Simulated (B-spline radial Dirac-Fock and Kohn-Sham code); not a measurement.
## Compton profile of U⁶⁹⁺

System: uranium as U⁶⁹⁺, configuration 1s2 2s2 2p6 3s2 3p6 3d5.

Model: the impulse approximation on configuration-average Dirac-Fock orbitals. Program: a radial B-spline solver. pz is in atomic units of momentum; subshell profiles are per electron, for a selection of subshells; open shells are spread over both j values by their weights.

```
 pz   J total   J 2p3/2   J 3p1/2   J 3d3/2   J 3d5/2
  0    0.5843    0.0151    0.0322    0.0227    0.0234
  1    0.5825    0.0151    0.0322    0.0227    0.0234
1.2    0.5817    0.0151    0.0322    0.0227    0.0234
1.4    0.5807    0.0151    0.0322    0.0227    0.0234
1.6    0.5797    0.0151    0.0322    0.0227    0.0234
1.8    0.5784    0.0151    0.0321    0.0227    0.0234
  2    0.5771    0.0151    0.0321    0.0227    0.0234
2.5    0.5730    0.0151    0.0321    0.0227    0.0234
  3    0.5681    0.0151    0.0320    0.0227    0.0234
  4    0.5555    0.0151    0.0318    0.0227    0.0234
  5    0.5394    0.0151    0.0313    0.0227    0.0234
  7    0.4978    0.0150    0.0294    0.0225    0.0232
 10    0.4192    0.0147    0.0241    0.0217    0.0222
 15    0.2869    0.0137    0.0126    0.0177    0.0178
 20    0.1921    0.0120   0.00478    0.0119    0.0116
 30   0.09562   0.00757   0.00134   0.00370   0.00336
 40   0.05188   0.00405   0.00125  0.000995  0.000840
 60   0.01863  0.000990  0.000560  8.71e-05  6.38e-05
100  0.004543  7.73e-05  7.59e-05  2.25e-06  1.24e-06
```

J(0) = 0.5843. The 3p3/2 subshell gives the largest part, 24 %.

Mean momentum ⟨p⟩ by subshell (a.u.): 1s1/2 111, 2s1/2 39.8, 2p1/2 51.6, 2p3/2 41.6, 3s1/2 20.8, 3p1/2 24.6, 3p3/2 21.7, 3d3/2 25.9, 3d5/2 25.0.

Values without a named source are computed, but for edge energies of neutral atoms, which are taken from tables.
